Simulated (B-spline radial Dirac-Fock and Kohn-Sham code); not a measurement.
# Elastic scattering of 4.87 keV electrons by the Ts atom

Level of theory: relativistic (Dirac) partial waves in the static field of the Dirac-Fock atom with Furness-McCarthy exchange, without polarisation or absorption potentials; an atomic code on a B-spline grid.

```
θ (°)  dσ/dΩ (Å²/sr)  Sherman function
    0            120             0.000
   10           2.09            -0.001
   20          0.304             0.022
   30          0.100            -0.020
   40         0.0470            -0.104
   50         0.0296             0.012
   60         0.0191             0.228
   70         0.0106             0.262
   80        0.00639            -0.218
   90        0.00777            -0.460
  100         0.0117            -0.190
  110         0.0129             0.070
  120        0.00893             0.326
  130        0.00291             0.738
  140        0.00225            -0.375
  150         0.0127            -0.315
  160         0.0327            -0.160
  170         0.0527            -0.069
  180         0.0610             0.000
```

The total elastic cross section is 1.87 Å², the first transport cross section 0.180 Å² and the second, weighted with (3/2) sin²θ, 0.216 Å². The mean deflection is ⟨1 − cos θ⟩ = 0.0961, and 3.9 % of the collisions scatter beyond 90°.

On this grid of angles the cross section has minima near 80°, 140°.

Values without a named source are computed, but for edge energies of neutral atoms, which are taken from tables.
